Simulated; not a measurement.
The numbers below are computed, except where a source is named.
Coulomb parameter of the 3d shell of the manganese ion Mn3+ in the model configuration [Ar] 3d3 4p1, as a second difference U = [E(n + 1) + E(n - 1) - 2 E(n)] / (1)^2 with all orbitals relaxed. "Bare": the charge of the atom changes with n. "Screened": the 4p shell takes up the change at fixed total charge, which measures U(3d,3d) + U(4p,4p) - 2 U(3d,4p). Level of theory: Dirac Kohn-Sham, PBE, spin-unpolarised, spherical densities, finite nucleus; open shells are shared between the two j in proportion to 2j + 1; Fermi nuclear charge, rms radius 3.7057 fm (a radial shooting solver on a logarithmic mesh with Libxc functionals). Estimate both.

Answer. U(bare) = 19.297 eV, U(screened by 4p) = 5.836 eV.

Cost: 5 timed runs behind this took 0.09 to 0.1 s of wall time each (median 0.1 s), on one thread (processor not recorded).
